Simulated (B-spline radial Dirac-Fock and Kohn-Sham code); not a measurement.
**Characteristic X-ray lines: Np⁷⁺**

System: neptunium as Np⁷⁺ in the configuration [Xe] 4f14 5d10 5f1 6s2 6p5.

Input file task.json (cfg lists n, l and occupation; rrms is the nuclear radius in fm):

```json
{"items": [{
  "Z": 93,
  "q": 7,
  "cfg": [[1, 0, 2], [2, 0, 2], [2, 1, 6], [3, 0, 2], [3, 1, 6], [3, 2, 10], [4, 0, 2], [4, 1, 6], [4, 2, 10], [4, 3, 14], [5, 0, 2], [5, 1, 6], [5, 2, 10], [5, 3, 1], [6, 0, 2], [6, 1, 5]],
  "A": 237,
  "rrms": 5.7436,
  "do": ["binding"]
}]}
```

Launch: `python xray_run.py task.json out`

The computed values come from a radial B-spline solver: Dirac-Fock ΔSCF + Breit + QED. A line energy is the difference of two single-hole energies; the list is a selection of electric-dipole transitions between resolved j subshells. The model has no electron correlation.

```
 line  energy (eV)  wavelength (Å)
 Kβ2'     117570.9         0.10545
Kβ2''     117324.8         0.10568
  Kβ1     114219.8         0.10855
  Kβ3     113289.7         0.10944
  Kα1     101053.3         0.12269
  Kα2      97062.5         0.12774
  Lγ6      21493.3         0.57685
  Lγ3      21340.9         0.58097
  Lγ2      21094.8         0.58775
  Lγ1      20780.3         0.59664
  Lγ5      20091.8         0.61709
  Lβ3      17989.8         0.68919
  Lβ1      17747.3         0.69861
  Lβ5      17511.6         0.70801
  Lβ7      17268.2         0.71799
  Lβ4      17059.7         0.72677
  Lβ2      16834.6         0.73648
 Lβ15      16789.5         0.73846
  Lβ6      16101.0         0.77004
   Lη      15851.1         0.78218
```
